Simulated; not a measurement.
Exchange energies: the exact (Fock) value of the Kohn-Sham orbitals and density-functional approximations, in hartree. Species: Cd [Kr] 4d10 5s2; Br2+ [Ar] 3d10 4s2 4p3; Ga2+ [Ar] 3d10 4s1; Si4+ [Ne]. Method: non-relativistic Kohn-Sham, exchange-only PBE, spin-polarised, spherical densities, point nucleus; computed with a radial shooting solver on a logarithmic mesh with Libxc functionals. Every spin shell is full or empty, so the densities are truly spherical. Functionals are evaluated on that one density, not self-consistently.

functional        Cd      Br2+      Ga2+      Si4+
exact       -148.722  -88.9630  -72.9498  -19.1602
LDA          -141.45   -84.011   -68.792   -17.517
PBEsol       -145.37   -86.736   -71.163   -18.438
revPBE       -148.36   -88.813   -72.967   -19.127
OPTX         -150.54   -89.778   -73.656   -19.157
AM05         -141.95   -84.428   -69.179   -17.752
SOGGA        -145.35   -86.720   -71.148   -18.426
EV93         -148.38   -89.041   -73.240   -19.436
APBE         -149.26   -89.394   -73.455   -19.252
TPSS         -148.38   -88.922   -73.085   -19.204
r2SCAN       -148.63   -88.974   -73.052   -19.180
MS2          -147.92   -88.625   -72.811   -19.183
TASK         -145.38   -86.810   -71.174   -18.690
MVS          -148.86   -89.024   -73.065   -19.133

Time and hardware: 4 timed runs behind this took 0.17 to 0.39 s of wall time each, on one thread (processor not recorded).
